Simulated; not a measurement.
A set of 12 reactions (ligand exchange), with CCSD(T)/CBS values in kJ/mol:

```tsv
reaction	ΔE
`[NH2][Sn][N]([SiH3])[SiH3]` + `O[SiH3]` → `[NH2][Sn][O][SiH3]` + `[SiH3]N[SiH3]`	-28.8
`[BH2][GeH]([CH3])[F]` + HCl → `BCl` + `[CH3][GeH2][F]`	-107.4
`C=NC[SeH]` + PH₃ → `P[SeH]` + `C=NC`	-60.3
`O=C(O)C[SiH3]` + `[CH3][Al]([F])[SH]` → `[CH3][Al]([F])[S][SiH3]` + `CC(=O)O`	-68.4
`[CH3][In]([SH])[SiH2]O` + CH₃SH → `CS[SiH2]O` + `[CH3][InH][SH]`	-46.8
`[CH3][In]([SH])[SiH2]O` + `OC=S` → `O[SiH2]OC=S` + `[CH3][InH][SH]`	-80.5
`FCO[SiH2]Br` + `N[SiH3]` → `[SiH3]N[SiH2]Br` + `OCF`	22.0
`[SiH3]C1BO1` + `C#CN` → `C#CN[SiH3]` + `B1CO1`	-54.7
`N[CH2][GeH3]` + `BNC=C` → `B[N]([GeH3])C=C` + CH₃NH₂	-22.8
`[SiH3]BOC[SiH3]` + `OCCO` → `OCCO[SiH3]` + `BOC[SiH3]`	-113.7
`N/C(O)=[N]\[AlH2]` + CH₃SH → `C[S][AlH2]` + `N=C(N)O`	-5.5
`CO[SiH](C)O[Si](O)(O)O` + H₂Te → `O[Si](O)(O)[TeH]` + `CO[SiH](C)O`	84.5
```

Calculated with an electronic-structure code (gas phase, PBE0-D4/def2-TZVP geometries, no zero-point term in ΔE). CCSD(T)/CBS adds triple-zeta CCSD(T) − MP2 to the extrapolated MP2 energy (def2 sets, frozen cores). This one scheme is used for every species. Functionals use def2-TZVPP. B3LYP here is the variant with VWN-RPA as its local correlation; programs differ in this. Elements past krypton have def2 core potentials. For Br, Ge, In, Se, Sn, Te outer-core shells are correlated without core-valence functions, which leaves a few kJ/mol of doubt a bond. Scalar relativity is left out up to krypton. Each species was taken in one conformer, which may not be the lowest.

(1) Give the mean, mean absolute and largest difference (level minus CCSD(T)/CBS, kJ/mol) for: PBE0-D4, ωB97M-V, B2PLYP, PBE, r2SCAN, PBE0, B3LYP, HF/def2-TZVPP, MP2/def2-TZVPP, CCSD(T)/def2-TZVPP, MP2/def2-QZVPP, SCS-MP2/def2-QZVPP, MP2/CBS(def2), CCSD/CBS(def2). (Estimate.)

The largest T1 diagnostic in the set is 0.018, for `OC=S` (customary mark 0.02).

CCSD(T)/CBS is a level of theory with its own doubt, and the functionals carry their triple-zeta basis error, so these figures describe this set and don't rank the functionals.

Results:

(1) The program gave:
```tsv
level	mean	mean absolute	largest
PBE0-D4	1.8	5.7	16.9
ωB97M-V	-0.3	3.1	-6.0
B2PLYP	-0.9	4.1	-9.9
PBE	3.2	9.7	24.8
r2SCAN	0.5	4.3	7.8
PBE0	1.4	6.8	16.6
B3LYP	0.2	5.3	-17.5
HF/def2-TZVPP	-5.7	13.6	-28.7
MP2/def2-TZVPP	-1.7	4.3	-9.2
CCSD(T)/def2-TZVPP	1.3	2.5	8.7
MP2/def2-QZVPP	-2.6	4.2	-10.4
SCS-MP2/def2-QZVPP	-2.7	4.5	-13.8
MP2/CBS(def2)	-3.0	4.0	-10.1
CCSD/CBS(def2)	-0.3	2.1	-4.6
```

Wall times of runs on species here (2 to 19 atoms): PBE0-D4/def2-TZVPP single point (45 runs), 0.2 to 13 s each on 2 to 6 threads, plus one NVIDIA H100 GPU for 4 of the runs; wB97M-V/def2-TZVPP single point (45 runs), 0.8 to 18 s each on 2 to 6 threads, plus one NVIDIA H100 GPU for 4 of the runs; PBE0-D4/def2-TZVP relaxation (45 runs), 0.65 to 74 s each on 2 to 6 threads, plus one NVIDIA H100 GPU for 5 of the runs; PBE0-D4/def2-TZVP vibrational analysis (32 runs), 1.5 s to 3 min each on 2 to 4 threads. They ran on various AMD EPYC, Arm Neoverse and Intel Xeon processors (where recorded). Some hosts and some GPUs were shared with other jobs. The program was a development build.
